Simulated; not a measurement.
Ga(PH3)Et3 (C6H18GaP), 26 atoms. Hardware: 4 threads of Intel Xeon Platinum 8488C on a shared host.

The 6-31G sets use Cartesian d functions.

(1) How many basis functions does each of these runs have, and roughly what does it cost? CAM-B3LYP-D4/def2-TZVP, charge 0 singlet, energy, from earlier orbitals; LC-ωPBE/def2-TZVP, charge 0 singlet, energy, from earlier orbitals; PBE-D4/def2-TZVP, charge 0 singlet, energy, from earlier orbitals; PBE0-D4/def2-TZVP, charge 1 doublet at the geometry of the charge 0 singlet, energy; LC-ωPBE/def2-TZVP, charge 1 doublet at the geometry of the charge 0 singlet, energy, from earlier orbitals; PBE0-D4/def2-TZVP, charge -1 doublet at the geometry of the charge 0 singlet, energy; r2SCAN-D4/def2-TZVP, charge 0 singlet, energy, from earlier orbitals; HF/6-31G, charge 0 singlet, energy; PBE-D4/def2-TZVP, charge -1 doublet at the geometry of the charge 0 singlet, energy, from earlier orbitals; B3LYP-D4/6-31G, charge 0 singlet, energy; PBE0-D4/def2-TZVP, charge 0 triplet at the geometry of the charge 0 singlet, energy; r2SCAN-D4/def2-TZVP, charge 0 triplet at the geometry of the charge 0 singlet, energy, from earlier orbitals.

Results:

(1) Other jobs shared the machine, so times can vary by a factor of up to 3. A dash marks memory too small to be measured apart from the calling script's.

| run | functions | fitting or Cholesky vectors | wall time | peak host memory (GiB) |
| --- | --- | --- | --- | --- |
| HF/6-31G, charge 0 singlet, energy | 132 | 1728 | 1.5 s | – |
| B3LYP-D4/6-31G, charge 0 singlet, energy | 132 | 1728 | 2.6 s | – |
| PBE-D4/def2-TZVP, charge 0 singlet, energy, from earlier orbitals | 379 | 2510 | 4.7 s | 0.87 |
| LC-ωPBE/def2-TZVP, charge 0 singlet, energy, from earlier orbitals | 379 | 2510 | 7 s | 1.4 |
| r2SCAN-D4/def2-TZVP, charge 0 singlet, energy, from earlier orbitals | 379 | 2510 | 9 s | 0.92 |
| CAM-B3LYP-D4/def2-TZVP, charge 0 singlet, energy, from earlier orbitals | 379 | 2557 | 13 s | 2.1 |
| PBE-D4/def2-TZVP, charge -1 doublet at the geometry of the charge 0 singlet, energy, from earlier orbitals | 379 | 2510 | 30 s | 2.3 |
| LC-ωPBE/def2-TZVP, charge 1 doublet at the geometry of the charge 0 singlet, energy, from earlier orbitals | 379 | 2510 | 35 s | 3.4 |
| r2SCAN-D4/def2-TZVP, charge 0 triplet at the geometry of the charge 0 singlet, energy, from earlier orbitals | 379 | 2510 | 56 s | 1.3 |
| PBE0-D4/def2-TZVP, charge 1 doublet at the geometry of the charge 0 singlet, energy | 379 | 2567 | 2.1 min | 2.5 |
| PBE0-D4/def2-TZVP, charge 0 triplet at the geometry of the charge 0 singlet, energy | 379 | 2567 | 2.3 min | 2.5 |
| PBE0-D4/def2-TZVP, charge -1 doublet at the geometry of the charge 0 singlet, energy | 379 | 2567 | 2.6 min | 2.5 |
